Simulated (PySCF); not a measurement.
## Highest orbital energy against ionisation energy along the 6p block

Calculated with PySCF 2.14, no spin-orbit coupling. Each cell gives −ε(HOMO) / ΔSCF in eV; NIST values include spin-orbit coupling, (s) semi-empirical, (t) theoretical.

```csv
species,UHF,LDA,PBE,PBE0,r2SCAN,NIST (lowest levels)
"Tl (aug-cc-pVQZ-PP with one added diffuse shell each of s, p, d, f, g type with ECP60MDF, ECP)",5.249 / 5.014,2.763 / 5.583,2.695 / 5.425,3.435 / 5.441,2.909 / 5.507,6.108
"Pb (aug-cc-pVQZ-PP with one added diffuse shell each of s, p, d, f, g type with ECP60MDF, ECP)",6.942 / 6.563,4.008 / 7.160,3.922 / 6.978,4.797 / 7.014,4.199 / 7.094,7.417
"Bi (aug-cc-pVQZ-PP with one added diffuse shell each of s, p, d, f, g type with ECP60MDF, ECP)",8.682 / 8.206,5.286 / 8.753,5.197 / 8.567,6.206 / 8.638,5.559 / 8.761,7.286
"Po (aug-cc-pVQZ-PP with one added diffuse shell each of s, p, d, f, g type with ECP60MDF, ECP)",7.966 / 7.265,5.161 / 8.611,4.992 / 8.308,5.941 / 8.287,5.190 / 8.257,8.418
"At (aug-cc-pVQZ-PP with one added diffuse shell each of s, p, d, f, g type with ECP60MDF, ECP)",9.775 / 8.973,6.526 / 10.260,6.351 / 9.949,7.424 / 9.960,6.600 / 9.925,9.318
"Rn (aug-cc-pVQZ-PP with one added diffuse shell each of s, p, d, f, g type with ECP60MDF, ECP)",11.631 / 10.748,7.914 / 11.918,7.741 / 11.610,8.944 / 11.664,8.075 / 11.665,10.748
```

Q: How far is −ε(HOMO) from ΔSCF on average for each method, and why?

A: UHF 0.58 eV; LDA -3.44 eV; PBE -3.32 eV; PBE0 -2.38 eV; r2SCAN -3.11 eV. Hartree-Fock orbital energies lack relaxation and so exceed the ΔSCF value; semilocal functionals have convex E(N) from self-interaction, so their HOMO lies far too high; exact exchange moves hybrids part of the way back.
